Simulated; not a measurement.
# Molecular dynamics of H₂Au₁₆S

Input file:

```yaml
accuracy: low
crystal:
  lattice:
    - [5.769991, 0.0, 0.0]
    - [0.0, 5.769991, 0.0]
    - [0.0, 0.0, 19.12]
  atoms:
    - { symbol: Au, position: [0.25, 0.25, 0.0523013] }
    - { symbol: Au, position: [0.75, 0.25, 0.0523013] }
    - { symbol: Au, position: [0.25, 0.75, 0.0523013] }
    - { symbol: Au, position: [0.75, 0.75, 0.0523013] }
    - { symbol: Au, position: [-0.00011215, -0.00096044, 0.16710404] }
    - { symbol: Au, position: [0.50004253, -0.00043033, 0.16486325] }
    - { symbol: Au, position: [-0.0004894, 0.49891898, 0.16483579] }
    - { symbol: Au, position: [0.49982553, 0.49931562, 0.16513619] }
    - { symbol: Au, position: [0.24985382, 0.25101782, 0.27575587] }
    - { symbol: Au, position: [0.74801336, 0.25096212, 0.27549353] }
    - { symbol: Au, position: [0.25056966, 0.74803077, 0.27500742] }
    - { symbol: Au, position: [0.74809918, 0.74881039, 0.27575862] }
    - { symbol: Au, position: [-0.00272693, 0.00188606, 0.38914107] }
    - { symbol: Au, position: [0.49599579, 0.00141083, 0.38578708] }
    - { symbol: Au, position: [-0.00184543, 0.50298442, 0.38613039] }
    - { symbol: Au, position: [0.49476927, 0.50751709, 0.39198499] }
    - { symbol: S, position: [0.54692081, 0.41675464, 0.53081848] }
    - { symbol: H, position: [0.49711777, 0.19012875, 0.51789224] }
    - { symbol: H, position: [0.77684482, 0.37880376, 0.52107705] }
basis:
  ecutwfc: 420.0
kpoints:
  mp_grid: { grid: [2, 2, 1] }
hamiltonian:
  xc: pbe
  dispersion: d3bj
scf:
  occupations: { method: fermi_dirac, width: 0.15 }
  lower_state_search: "off"
md:
  timestep: 0.5
  n_steps: 300
  ensemble: nve
  temperature: 1800.0
  initial_velocities: maxwell_boltzmann
  seed: 834147
  constraints: [{ sites: [0, 1, 2, 3] }]
```

Command:

```bash
$ dft run input.yaml --threads 4 --pin off --max-ram 10240MiB --backend cpu --events-out ev --progress --plain --runs-dir out
```

It starts from a relaxed structure.

Output, in part (step lines):

```
md step     0: t =     0.00 fs  T =  1800.0 K  F+E_penalty+E_count = -211327.12837699 eV  E_kin = 3.490020 eV  conserved = -211323.63835702 eV  (9 SCF iters)
[... lines left out ...]
```

The steps, from the saved trajectory:

```
time (fs)  T (K)  potential energy less start (eV)  conserved less start (meV/atom)
      0.0   1800                             0.000                             0.00
      5.0   1747                             0.103                             0.05
     10.0   1672                             0.251                             0.11
     15.0   1631                             0.328                             0.07
     20.0   1592                             0.403                             0.02
     25.0   1494                             0.594                             0.04
     30.0   1363                             0.850                             0.10
     35.0   1290                             0.990                             0.08
     40.0   1254                             1.060                             0.01
     45.0   1150                             1.261                             0.03
     50.0   1026                             1.503                             0.10
     55.0    977                             1.597                             0.08
     60.0    909                             1.729                             0.06
     65.0    849                             1.845                             0.06
     70.0    805                             1.930                             0.07
     75.0    757                             2.024                             0.09
     80.0    838                             1.866                             0.02
     85.0    854                             1.835                             0.03
     90.0    828                             1.887                             0.09
     95.0    897                             1.751                             0.05
    100.0    934                             1.679                             0.02
    105.0    923                             1.702                             0.07
    110.0    933                             1.683                             0.09
    115.0    951                             1.648                             0.06
    120.0    987                             1.577                             0.02
    125.0    966                             1.619                             0.04
    130.0    909                             1.730                             0.09
    135.0    923                             1.701                             0.05
    140.0    909                             1.727                             0.02
    145.0    837                             1.869                             0.06
    150.0    787                             1.966                             0.09
```

All steps were run. The conserved energy stayed within 0.11 meV per atom of its start (net change 0.094 meV per atom), so the integration is sound. Over the second half the temperature averaged 0.50 of the 1800 K drawn at the start: a run that starts near a minimum puts about half its kinetic energy into the potential. A run of 0.15 ps of so small a system gives no equilibrium averages. Limits of this set-up: coarse k mesh, thin slab, slab without dipole correction, low accuracy level.

Mean squared displacements from the first frame to the last: Au 0.12 Å², S 3.04 Å², H 8.12 Å².

Last frame:

```xyz
19
Lattice="5.7700 0.0000 0.0000 0.0000 5.7700 0.0000 0.0000 0.0000 19.1200" Properties=species:S:1:pos:R:3
Au 1.442 1.442 1.000
Au 4.327 1.442 1.000
Au 1.442 4.327 1.000
Au 4.327 4.327 1.000
Au 0.306 0.047 3.114
Au 3.194 -0.164 3.179
Au 0.075 2.969 2.971
Au 2.918 2.922 3.064
Au 1.311 1.691 5.303
Au 4.486 1.214 5.230
Au 1.192 4.396 5.211
Au 4.495 3.982 5.242
Au -0.602 -0.272 7.885
Au 2.508 -0.265 7.202
Au 0.226 2.759 7.787
Au 3.116 2.572 7.646
S 2.352 0.867 10.323
H 2.280 1.401 11.506
H 1.078 0.916 10.118
```

The run took 17 min on 4 threads of Intel(R) Xeon(R) Platinum 8488C (Sapphire Rapids) (shared host), peak memory 2.5 GiB.
